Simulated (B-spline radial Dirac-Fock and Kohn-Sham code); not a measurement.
## Compton profile of Bk⁷¹⁺

System: the Bk⁷¹⁺ ion, 1s2 2s2 2p6 3s2 3p6 3d8.

Input of the calculation (task.json; shells as n, l, electrons):

```json
{"items": [{
  "Z": 97,
  "q": 71,
  "cfg": [[1, 0, 2], [2, 0, 2], [2, 1, 6], [3, 0, 2], [3, 1, 6], [3, 2, 8]],
  "A": 247,
  "rrms": 5.8153,
  "do": ["scatter"],
  "s": [0.0, 0.05, 0.1, 0.15, 0.2, 0.25, 0.3, 0.35, 0.4, 0.45, 0.5, 0.6, 0.7, 0.8, 0.9, 1.0, 1.1, 1.2, 1.4, 1.6, 1.8, 2.0, 2.5, 3.0, 3.5, 4.0, 5.0, 6.0],
  "pz": [0, 0.1, 0.14, 0.21, 0.3, 0.42, 0.61, 0.87, 1.3, 1.8, 2.6, 3.7, 5.3, 7.6, 11.0, 16.0, 23.0, 32.0, 47.0, 67.0, 96.0],
  "hv_scatter": [5000, 10000, 17479.3, 30000, 100000, 200000, 500000, 1000000]
}]}
```

Run with: `python xray_run.py task.json out`

Calculated with a radial finite-basis atomic code, using the impulse approximation on relativistic Hartree-Fock (Dirac-Fock) wave functions, averaged over the configuration. pz is in atomic units of momentum; subshell profiles are per electron, for a selection of subshells; open shells are spread over both j values by their weights.

```csv
pz,J total,J 2p1/2,J 2p3/2,J 3d5/2
0,0.6169,0.0117,0.0142,0.0224
1.3,0.6144,0.0117,0.0142,0.0224
1.8,0.6121,0.0117,0.0142,0.0224
2.6,0.6069,0.0117,0.0142,0.0224
3.7,0.5965,0.0117,0.0142,0.0224
5.3,0.5749,0.0117,0.0142,0.0223
7.6,0.5312,0.0116,0.0141,0.0221
11,0.4471,0.0115,0.0139,0.0209
16,0.3169,0.0110,0.0129,0.0166
23,0.1851,0.00973,0.0106,0.00892
32,0.09787,0.00739,0.00705,0.00298
47,0.03968,0.00385,0.00284,0.000422
67,0.01566,0.00143,0.000753,4.02e-05
96,0.005936,0.000377,0.000129,2.57e-06
```

J(0) = 0.6169. The 3p3/2 subshell gives the largest part, 22 %.

Mean momentum ⟨p⟩ by subshell (a.u.): 1s1/2 124, 2s1/2 44.1, 2p1/2 56.9, 2p3/2 44.2, 3s1/2 22.4, 3p1/2 26.5, 3p3/2 22.9, 3d3/2 27.3, 3d5/2 26.2.
